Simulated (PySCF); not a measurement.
# Finite-field polarisability of Ar (argon, neutral)

[Ar], closed-shell 1S. Calculation: PySCF 2.14, in x2c-QZVPPall with one added diffuse shell each of s, p, d, f type (10s7p5d3f1g, 86 functions); the spin-free X2C one-electron Hamiltonian (Gaussian nucleus). Frozen: [Ne]. Energy changes in a uniform field (μhartree):

| axis | F (au) | HF | MP2 | CCSD | CCSD(T) |
| --- | --- | --- | --- | --- | --- |
| x | 0.0043 | -99.113 | -102.556 | -101.428 | -102.243 |
| x | 0.0086 | -396.567 | -410.363 | -405.849 | -409.113 |

Derive α along x at CCSD(T) from the two fields.

With ΔE = −αF²/2 − γF⁴/24, α = −(16 ΔE(F) − ΔE(2F))/(6F²) = 11.06 bohr³.

And the mean polarisability at each level?

HF 10.72, MP2 11.09, CCSD 10.97, CCSD(T) 11.06 bohr³. Reference: 11.083 ± 0.007 bohr³ (recommended; Schwerdtfeger and Nagle, table of static dipole polarizabilities (2023 update)).
